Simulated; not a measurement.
Reactions of C2H6BFN2 (`N=CC(N)BF`).

Computed with an electronic-structure code on PBE0-D4/def2-TZVP structures; ΔE is electronic, products minus reactants. CCSD(T)/CBS is the MP2 limit (def2-TZVPP, def2-QZVPP) plus CCSD(T) − MP2 in def2-TZVPP, frozen cores. This one scheme is used for every species. Functionals use def2-TZVPP. For Ge, Se outer-core shells are correlated without core-valence functions, which leaves a few kJ/mol of doubt a bond. Scalar relativity is left out up to krypton. Each species was taken in one conformer, which may not be the lowest.

| reaction | r2SCAN-D4 (kJ/mol) | ωB97M-V (kJ/mol) | MP2/CBS(def2) (kJ/mol) | HF/CBS(def2) (kJ/mol) |
| --- | --- | --- | --- | --- |
| `N=CC(N)BF` + `N=C=O` → `O=C=NBF` + `N=CCN` | -122 | -120 | -121 | -139 |
| `N=CC(N)BF` + `C[SeH]` → `C[Se]C=N` + `NCBF` | -5 | 3 | -2 | 10 |
| `N=CC(N)BF` + `BC` → `CBBF` + `N=CCN` | 20 | 23 | 27 | 18 |
| `N=CC(N)BF` + `[SH][GeH3]` → `N=[CH][GeH2][SH]` + `NCBF` | 3 | 1 | -1 | 2 |
| `N=CC(N)BF` + `N[SiH2][SiH3]` → `N[SiH]([SiH3])BF` + `N=CCN` | 20 | 25 | 28 | 27 |
| `N=CC(N)BF` + H₂S → `FBS` + `N=CCN` | -89 | -83 | -85 | -86 |

(1) Give the CCSD(T)/CBS values in the same order. (Best estimate.)

Largest T1 diagnostic: 0.018, for `N=C=O`.

Results:

(1) The calculation gave: -118, 2, 21, -1, 23, -83 kJ/mol.

Wall-clock times of runs on species here (3 to 12 atoms): PBE0-D4/def2-TZVPP single point (15 runs), 0.25 to 7.5 s each; PBE0-D4/def2-TZVP vibrational analysis (11 runs), 2.9 s to 2 min each. They ran on 2 to 4 threads of various AMD EPYC and Arm Neoverse processors (where recorded). Some hosts were shared, so the times are rough. The program was a development build.
